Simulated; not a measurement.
Values are calculated unless marked as measured or tabulated.
Species: the manganese ion Mn3+. Configuration: [Ar] 3d4.

Code: a radial shooting solver on a logarithmic mesh with Libxc functionals. Model: non-relativistic Kohn-Sham, MS2 meta-GGA, spin-unpolarised, spherical densities, point nucleus; meta-GGA in the generalised Kohn-Sham scheme.

Energy parts (Ry):
total: -2297.18009
kinetic: 2295.39148
electron-nucleus: -5399.34759
Hartree: 908.20357
exchange-correlation: -101.42754

Orbitals (lengths in bohr, moments of r in powers of bohr; r(90%) holds 90 % of the orbital's charge):
| orbital | occ. | eigenvalue (Ry) | <r> | <r^2> | r(90%) | <r^4> |
|---|---|---|---|---|---|---|
| 1s | 2 | -472.2644 | 0.06151 | 0.005075 | 0.110 | 0.00006589 |
| 2s | 2 | -57.10663 | 0.2813 | 0.09340 | 0.436 | 0.01523 |
| 2p | 6 | -49.10599 | 0.2482 | 0.07564 | 0.406 | 0.01164 |
| 3s | 2 | -9.02729 | 0.8496 | 0.8293 | 1.26 | 1.094 |
| 3p | 6 | -6.69613 | 0.8914 | 0.9301 | 1.36 | 1.472 |
| 3d | 4 | -3.01431 | 1.044 | 1.365 | 1.75 | 4.106 |

The highest occupied level is 3d at -41.012 eV. The density falls to 0.001 e/bohr^3 at r = 2.77 bohr. For comparison, the ionisation energy in NIST's Atomic Spectra Database is 51.2 eV (semi-empirical). In exact Kohn-Sham theory the highest level is minus the ionisation energy, but local and semilocal functionals leave it too shallow, through self-interaction and a potential that decays too fast; potentials with the right tail come closer. Virial ratio -V/T = 2.00078.

Beside tabulated values, note that spin-unpolarised runs miss the spin-polarisation part of the exchange energy of open shells.

Cost: the calculation behind this took 0.05 s (wall time) on one thread (processor not recorded).
